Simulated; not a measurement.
Md, configuration [Rn] 5f11.5 6d1.5 7s2 (fractional occupations, a model configuration).

Method: Dirac Kohn-Sham, PBE, spin-unpolarised, spherical densities, point nucleus; open shells are shared between the two j in proportion to 2j + 1; computed with a radial shooting solver on a logarithmic mesh with Libxc functionals.

Energy parts (hartree):
part                       energy
total                 -35857.6152
kinetic                46886.9543
electron-nucleus      -95329.9233
Hartree                13157.6413
exchange-correlation    -572.2875

Orbitals (lengths in bohr, moments of r in powers of bohr):
| orbital | occ. | eigenvalue (hartree) | <r^2> |
|---|---|---|---|
| 1s1/2 | 2 | -5374.604 | 0.0001977 |
| 2s1/2 | 2 | -1041.409 | 0.002867 |
| 2p1/2 | 2 | -1006.359 | 0.001932 |
| 2p3/2 | 4 | -779.6130 | 0.003089 |
| 3s1/2 | 2 | -270.5604 | 0.01867 |
| 3p1/2 | 2 | -254.7794 | 0.01662 |
| 3p3/2 | 4 | -201.2550 | 0.02264 |
| 3d3/2 | 4 | -177.5255 | 0.01678 |
| 3d5/2 | 6 | -167.3489 | 0.01835 |
| 4s1/2 | 2 | -72.68663 | 0.08501 |
| 4p1/2 | 2 | -65.41582 | 0.08389 |
| 4p3/2 | 4 | -50.81915 | 0.1094 |
| 4d3/2 | 4 | -39.66267 | 0.1062 |
| 4d5/2 | 6 | -37.09309 | 0.1139 |
| 4f5/2 | 6 | -22.39303 | 0.1025 |
| 4f7/2 | 8 | -21.67492 | 0.1060 |
| 5s1/2 | 2 | -16.97326 | 0.3455 |
| 5p1/2 | 2 | -13.96858 | 0.3679 |
| 5p3/2 | 4 | -10.15130 | 0.4800 |
| 5d3/2 | 4 | -5.83032 | 0.5758 |
| 5d5/2 | 6 | -5.26685 | 0.6212 |
| 5f5/2 | 4.92857 | -0.50570 | 1.254 |
| 5f7/2 | 6.57143 | -0.42107 | 1.346 |
| 6s1/2 | 2 | -2.49861 | 1.645 |
| 6p1/2 | 2 | -1.58682 | 2.037 |
| 6p3/2 | 4 | -0.97284 | 2.958 |
| 6d3/2 | 0.6 | -0.09003 | 9.872 |
| 6d5/2 | 0.9 | -0.06340 | 12.49 |
| 7s1/2 | 2 | -0.19340 | 13.85 |

The highest occupied level is 6d5/2 at -1.725 eV. Summed over all electrons, <r^2> = 92.17 bohr^2, which gives a Langevin (diamagnetic) susceptibility term of -73 x 10^-6 cm^3/mol. The density falls to 0.001 e/bohr^3 at r = 5.07 bohr.

Cost: the run behind this took 0.21 s of wall time on one thread (processor not recorded).
